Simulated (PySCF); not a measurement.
Cartesian coordinates (Å):
```xyz
5

B     -0.5199     0.0029     0.0122
Ge     0.9401    -0.1962     1.4473
Cl     1.5467     0.0861    -0.7636
H     -0.9747     1.0802    -0.2147
H     -0.9922    -0.9730    -0.4811
```
Charge 0, spin multiplicity 1.

Q: What HOMO–LUMO gap, dipole moment and total energy does B3LYP-D3(BJ)/def2-TZVP (PySCF) give?

A: 
| Property | Value |
|---|---|
| HOMO–LUMO gap | 3.13 eV |
| dipole moment | 2.01 D |
| total energy | -2563.3414 Ha |
